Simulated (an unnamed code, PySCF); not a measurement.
Donor–acceptor adduct: BFH2 (SMILES BF) (first 4 atoms) with H2O (SMILES O); geometry from B3LYP-D3(BJ)/def2-TZVP.
(charge 0, multiplicity 1):
```xyz
7

B     -0.32078     0.54307     1.32238
F     -0.58586    -0.69213     0.77600
H      0.71386     1.04777     0.98143
H     -1.28113     1.23265     1.53136
O      0.10058     0.11061     2.99653
H      0.84536    -0.50681     2.97044
H     -0.64738    -0.36728     3.38221
```

Monomers are frozen at their geometry in the pair; levels with a basis set take the counterpoise correction.

Cores are frozen in the correlated methods. CBS(a, b) extrapolates the correlation energy as X⁻³ and adds the Hartree–Fock energy of set b.

Programs: unnamed code (Gaussian orbitals); PySCF for the dispersion terms. Each number belongs to the level named beside it.

Predict the interaction energy from revPBE-D4/def2-TZVPPD.

-66 kJ/mol

The unnamed code is a program for electronic structure.
